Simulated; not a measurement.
A set of 12 reactions (redistribution), with CCSD(T)/CBS values in kJ/mol:

| reaction | ΔE |
| --- | --- |
| `C[BH][AlH][OH]` + `C[SiH](S)S` → `[BH2][AlH][OH]` + `CS[SiH](C)S` | 55.4 |
| `SB[SiH2][SeH]` + `[SiH3][SnH2][Cl]` → `[SiH3][SiH2]BS` + `[Cl][SnH2][SeH]` | 2.0 |
| `OB(O)CF` + `[F][Y]([F])[F]` → `OB(F)CF` + `[OH][Y]([F])[F]` | 15.3 |
| `C[NH][GaH][CH3]` + `BCBF` → `B[CH2][GaH][CH3]` + `CNBF` | -89.6 |
| `[SH][Sn]([SH])([Cl])[Cl]` + `S[SiH]1C=C1` → `[SH][Sn]([SH])([SH])[Cl]` + `Cl[SiH]1C=C1` | -16.1 |
| `BC(F)OC=O` + `[F][GeH2][O][SiH3]` → `B[O][GeH2][F]` + `O=COC(F)[SiH3]` | -25.8 |
| `[OH][SnH]([F])[F]` + `F[SiH](F)[AlH2]` → `[OH][SnH2][F]` + `F[Si](F)(F)[AlH2]` | -105.4 |
| `C=C[SiH](F)N[SiH2]F` + `N[Si](N)(O)O` → `O[SiH](F)N[SiH2]F` + `C=C[Si](N)(N)O` | 5.0 |
| `[OH][Al]([Cl])[Br]` + `BS` → `[SH][Al]([Cl])[Br]` + `BO` | -22.3 |
| `B[Si](O)(F)Cl` + `CO[SiH2]P` → `B[Si](O)(F)OC` + `P[SiH2]Cl` | -11.6 |
| `O[SiH]([SiH3])O[SiH3]` + `[AlH2][B]([SiH3])O[SiH3]` → `[AlH2][SiH]([SiH3])O[SiH3]` + `OB([SiH3])O[SiH3]` | -69.1 |
| `F[SiH](F)N[SiH](Cl)Cl` + `F[Si](F)(Cl)[GeH3]` → `F[Si](F)(Cl)[SiH](Cl)Cl` + `F[SiH](F)[NH][GeH3]` | 87.6 |

Isolated molecules relaxed with PBE0-D4/def2-TZVP; ΔE leaves out vibrations. CCSD(T)/CBS is the MP2 limit (def2-TZVPP, def2-QZVPP) plus CCSD(T) − MP2 in def2-TZVPP, frozen cores. This one scheme is used for every species. Functionals use def2-TZVPP. B3LYP here is the variant with VWN-RPA as its local correlation; programs differ in this. def2 core potentials past Kr. For Br, Ga, Ge, Se, Sn, Y outer-core shells are correlated without core-valence functions, which leaves a few kJ/mol of doubt a bond. Scalar relativity is left out up to krypton. Each species was taken in one conformer, which may not be the lowest.

Q: Give the mean, mean absolute and largest difference (level minus CCSD(T)/CBS, kJ/mol) for: PBE-D4, r2SCAN-D4, PBE0-D4, B3LYP-D4, ωB97X-V, B2PLYP, PBE0, B3LYP, HF/def2-TZVPP, SCS-MP2/def2-TZVPP, CCSD(T)/def2-TZVPP, MP2/def2-QZVPP, HF/CBS(def2), CCSD/CBS(def2). (Estimate.)

A: the program gave:
```tsv
level	mean	mean absolute	largest
PBE-D4	-1.0	5.0	-12.5
r2SCAN-D4	0.4	2.6	6.5
PBE0-D4	-1.3	3.3	-7.7
B3LYP-D4	-0.9	2.2	-6.8
ωB97X-V	0.2	1.6	-3.7
B2PLYP	-0.5	1.7	-5.6
PBE0	-1.0	3.5	-8.3
B3LYP	-0.5	2.9	-8.3
HF/def2-TZVPP	-0.9	4.8	17.7
SCS-MP2/def2-TZVPP	-1.0	2.4	-5.3
CCSD(T)/def2-TZVPP	-1.5	2.1	-5.2
MP2/def2-QZVPP	-0.1	1.6	4.0
HF/CBS(def2)	0.0	4.5	18.8
CCSD/CBS(def2)	0.3	1.0	4.0
```

The largest T1 diagnostic in the set is 0.016, for `[SiH3][SiH2]BS` (customary mark 0.02).

CCSD(T)/CBS is a level of theory with its own doubt, and the functionals carry their triple-zeta basis error, so these figures describe this set and don't rank the functionals.

Wall-clock times of runs on species here (4 to 14 atoms): PBE-D4/def2-TZVPP single point (48 runs), 0.66 to 8 s each on 2 to 4 threads, plus one NVIDIA H100 GPU for 5 of the runs; r2SCAN-D4/def2-TZVPP single point (48 runs), 1.2 to 14 s each on 2 to 4 threads, plus one NVIDIA H100 GPU for 5 of the runs; MP2/def2-QZVPP single point (43 runs), 3.2 to 48 s each on 2 to 4 threads, plus one NVIDIA H100 GPU for 5 of the runs; PBE0-D4/def2-TZVP vibrational analysis (35 runs), 8 s to 6.3 min each on 2 to 4 threads, plus one NVIDIA H100 GPU for one of the runs. They ran on various AMD EPYC, Arm Neoverse and Intel Xeon processors (where recorded). Some hosts and some GPUs were shared with other jobs. The program was a development build.
